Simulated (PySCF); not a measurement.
Several orderings of computed values.

Species are written as SMILES; each is one conformer at its optimised geometry, gas phase, non-relativistic unless stated. Electronic properties by PySCF.

Dipoles, sizes and rotational constants follow the conformer. The torsions of the flexible species, by atom-mapped SMILES:
- `[CH2:1][C@@H:2]([O:3][CH3:4])[C@H:5]([CH3:6])[CH:7]=[O:8]`: C1–C2–O3–C4 -74°, C1–C2–C5–C6 -60°, C2–C5–C7–O8 -80°
- `[CH3:1][O:2][C:3]1=[CH:4][C:5]([Cl:6])=[C:7][CH2:8]1`: C1–O2–C3–C4 2°
- `[H]/[N:5]=[CH:4]\[C:2]([CH2:1])=[CH2:3]`: C1–C2–C4–N5 -23°
- `[CH3:1]/[C:2](=[C:3]\[OH:4])[O:5][CH:6]([CH3:7])[CH3:8]`: C1–C2–O5–C6 173°, C2–O5–C6–C7 161°, H–O4–C3–C2 140°
- `[CH3:1][NH:2][SiH2:3][Si@@:4]([CH3:5])([NH:6])[F:7]`: C1–N2–Si3–Si4 -57°, N2–Si3–Si4–C5 -157°, H–N6–Si4–Si3 96°

The conformers of `[H]/[C]=C(/CO)COCC` [doublet state] aren't listed.

(1) Rank by isotropic g value, lowest first (unrestricted B3LYP/pcH-1, mean-field spin–orbit at GFN2-xTB geometries).
A. `C/C(=[C]\O)OC(C)C` [radical]
B. `CN[SiH2][Si@@](C)([NH])F` [radical]
C. `[H]/[C]=C(/CO)COCC` [radical]
D. `[H]/N=C\C([CH2])=C` [radical]
E. `[CH]=C1C=C(Cl)C(Cl)=C1` [radical]
F. `[CH2][C@@H](OC)[C@H](C)C=O` [radical]
G. `COC1=CC(Cl)=[C]C1` [radical]

(2) Rank by smallest rotational constant, lowest first (GFN2-xTB).
A. `C(/C)(OC(C)C)=[C]/O` [radical]
B. `COC1=CC(Cl)=[C]C1` [radical]
C. `[CH2][C@@H](OC)[C@H](C)C=O` [radical]
D. `[H]/N=C\C([CH2])=C` [radical]

## Answers

(1) G (2.00160), E (2.00189), C (2.00221), D (2.00256), F (2.00267), A (2.00301), B (2.00463).

(2) B (0.791 GHz), A (1.039 GHz), C (1.249 GHz), D (3.028 GHz).

Run times: 7 timed runs behind this (inputs of 11 to 19 atoms) took 24 s to 2 min of wall time each (median 99 s), on one thread of Arm Neoverse V1 or Arm Neoverse V2. The hosts were shared with other jobs.
